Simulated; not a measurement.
Values are calculated unless marked as measured or tabulated.
Ts, 117 electrons, occupied as [Rn] 5f14 6d10 7s2 7p5 (a chosen configuration; the ground configuration is not known). Level of theory: non-relativistic Kohn-Sham, PBEsol, spin-polarised, spherical densities, point nucleus; open shells are filled with parallel spins first (spin-orbit coupling, left out, can overturn this in heavy ions); relativity is left out, which matters for an element this heavy (a radial shooting solver on a logarithmic mesh with Libxc functionals).

Radial electron density D(r) = 4 pi r^2 rho(r):

r (bohr)   D(r) (e/bohr)    spin D(r)
0.0006946          6.002  -0.00000249
0.0009489          10.55  -0.00000419
0.001307           18.41  -0.00000668
0.0018             31.12  -0.00000910
0.002478           50.37  -0.00000733
0.003386           76.13    0.0000122
0.004662           107.5    0.0000922
0.006421           136.7     0.000342
0.008842           152.6     0.000998
0.01208            150.4      0.00238
0.01664            144.8      0.00470
0.02291            165.9      0.00686
0.03155            211.6      0.00569
0.0431             226.2     0.000493
0.05936            204.4     0.000699
0.08174            222.5       0.0113
0.1126             224.3      0.00559
0.1538             177.3      0.00270
0.2118             189.2       0.0219
0.2916             121.7    -0.000188
0.4016             80.71       0.0389
0.5487             82.44      0.00444
0.7556             39.55       0.0617
1.041              26.52       0.0641
1.433              13.75      0.00999
1.958              5.716        0.328
2.696              3.424        0.469
3.713              1.390        0.227
5.113             0.2613       0.0413
6.985            0.02272      0.00291
9.619          0.0006368    0.0000432

D(r) has 5 maxima, at r = 0.00981, 0.0401, 0.0975, 0.210, 0.483 bohr, and minima at 0.0160, 0.0628, 0.161, 0.377 bohr, inside which lie 1.86, 11.33, 31.89, 61.94 electrons.

Time and hardware: the run behind this took 0.39 s of wall time on one thread (processor not recorded).
